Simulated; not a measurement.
The numbers below are computed, except where a source is named.
Pu, configuration [Rn] 5f6 7s2 (the NIST ground configuration).

Code: a radial shooting solver on a logarithmic mesh with Libxc functionals. Model: scalar-relativistic Kohn-Sham, r2SCAN, spin-polarised, spherical densities, finite nucleus; open shells are filled with parallel spins first (spin-orbit coupling, left out, can overturn this in heavy ions); meta-GGA in the generalised Kohn-Sham scheme; Fermi nuclear charge, rms radius 5.8948 fm.

Energy parts (eV):
part                       energy
total                  -804173.75
kinetic                 953089.08
electron-nucleus      -2042556.10
Hartree                 298659.63
exchange-correlation    -13366.35

Orbitals (lengths in bohr, moments of r in powers of bohr; r(90%) holds 90 % of the orbital's charge):
| orbital | occ. | eigenvalue (eV) | <r> | <r^4> | r(90%) |
|---|---|---|---|---|---|
| 1s up | 1 | -122309.7 | 0.01322 | 1.748e-07 | 0.0245 |
| 1s down | 1 | -122309.7 | 0.01322 | 1.748e-07 | 0.0245 |
| 2s up | 1 | -23094.81 | 0.05548 | 0.00002367 | 0.0868 |
| 2s down | 1 | -23094.82 | 0.05548 | 0.00002367 | 0.0868 |
| 2p up | 3 | -19050.20 | 0.05199 | 0.00002202 | 0.0851 |
| 2p down | 3 | -19050.21 | 0.05199 | 0.00002202 | 0.0851 |
| 3s up | 1 | -5885.734 | 0.1431 | 0.0008321 | 0.210 |
| 3s down | 1 | -5884.918 | 0.1431 | 0.0008319 | 0.210 |
| 3p up | 3 | -4764.850 | 0.1478 | 0.001009 | 0.221 |
| 3p down | 3 | -4763.999 | 0.1478 | 0.001009 | 0.221 |
| 3d up | 5 | -3819.103 | 0.1347 | 0.0007833 | 0.208 |
| 3d down | 5 | -3818.461 | 0.1347 | 0.0007830 | 0.208 |
| 4s up | 1 | -1525.647 | 0.3092 | 0.01660 | 0.442 |
| 4s down | 1 | -1525.257 | 0.3093 | 0.01661 | 0.442 |
| 4p up | 3 | -1158.448 | 0.3336 | 0.02324 | 0.481 |
| 4p down | 3 | -1158.195 | 0.3337 | 0.02324 | 0.481 |
| 4d up | 5 | -797.2855 | 0.3460 | 0.02911 | 0.511 |
| 4d down | 5 | -796.9744 | 0.3460 | 0.02909 | 0.511 |
| 4f up | 7 | -419.3382 | 0.3406 | 0.03257 | 0.526 |
| 4f down | 7 | -418.6641 | 0.3405 | 0.03243 | 0.526 |
| 5s up | 1 | -341.8456 | 0.6426 | 0.2979 | 0.906 |
| 5s down | 1 | -339.4880 | 0.6403 | 0.2934 | 0.902 |
| 5p up | 3 | -228.0470 | 0.7236 | 0.4920 | 1.03 |
| 5p down | 3 | -224.6824 | 0.7203 | 0.4839 | 1.02 |
| 5d up | 5 | -109.3789 | 0.8460 | 1.000 | 1.23 |
| 5d down | 5 | -105.0938 | 0.8423 | 0.9915 | 1.23 |
| 5f up | 6 | -3.1661 | 1.394 | 16.64 | 2.29 |
| 6s up | 1 | -51.4193 | 1.418 | 7.282 | 2.02 |
| 6s down | 1 | -47.5733 | 1.441 | 7.882 | 2.06 |
| 6p up | 3 | -24.1227 | 1.762 | 18.69 | 2.55 |
| 6p down | 3 | -21.4081 | 1.809 | 21.32 | 2.63 |
| 7s up | 1 | -4.0765 | 4.091 | 552.6 | 6.00 |
| 7s down | 1 | -3.5992 | 4.410 | 762.6 | 6.51 |

The highest occupied level is 5f up at -3.166 eV. Spin moment in Bohr magnetons: 6. For comparison, the ionisation energy in NIST's Atomic Spectra Database is 6.026 eV (measured). In exact Kohn-Sham theory the highest level is minus the ionisation energy, but local and semilocal functionals leave it too shallow, through self-interaction and a potential that decays too fast; potentials with the right tail come closer. The electron density at the nucleus is 8.023e+06 e/bohr^3 (large components only). The density falls to 0.001 e/bohr^3 at r = 5.28 bohr. The spin density at the nucleus is 19.78 e/bohr^3 (1s 0.21, 2s -0.92, 3s -22.37, 4s 28.78, 5s -98.31, 6s 83.67, 7s 28.71).

Run time: the calculation behind this took 0.45 s of wall time on one thread (processor not recorded).
